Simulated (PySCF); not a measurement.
# Working out the ionisation energy of At

At [Xe] 4f14 5d10 6s2 6p5 (2P) → At⁺ [Xe] 4f14 5d10 6s2 6p4 (3P). Computed with PySCF 2.14 in x2c-TZVPPall (11s7p6d3f, 83 functions), with the spin-free X2C one-electron Hamiltonian (Gaussian nucleus). Frozen: [Xe] 4f14 5d10. Energies in hartree (1 hartree = 27.21139 eV):

| part | At (lower) | At⁺ (upper) |
| --- | --- | --- |
| UHF | -22867.151961 | -22866.821621 |
| CCSD correlation | -0.114959 | -0.088812 |
| (T) | -0.003193 | -0.002097 |

Problem. What does Hartree-Fock give?

Solution. (-22866.821621) − (-22867.151961) = 0.330340 hartree = 8.989 eV.

Problem. What do CCSD and CCSD(T) give?

Solution. The CCSD correlation energies differ by 0.026147 hartree = 0.711 eV and the triples by 0.001096 hartree = 0.030 eV, so CCSD gives 9.700 eV and CCSD(T) 9.730 eV.

Reference: 9.318 eV (measured; NIST Atomic Spectra Database, ionization energies), between the lowest levels; spin-orbit coupling is absent from the calculation.

What remains against the reference includes basis incompleteness, the frozen core and higher excitations.
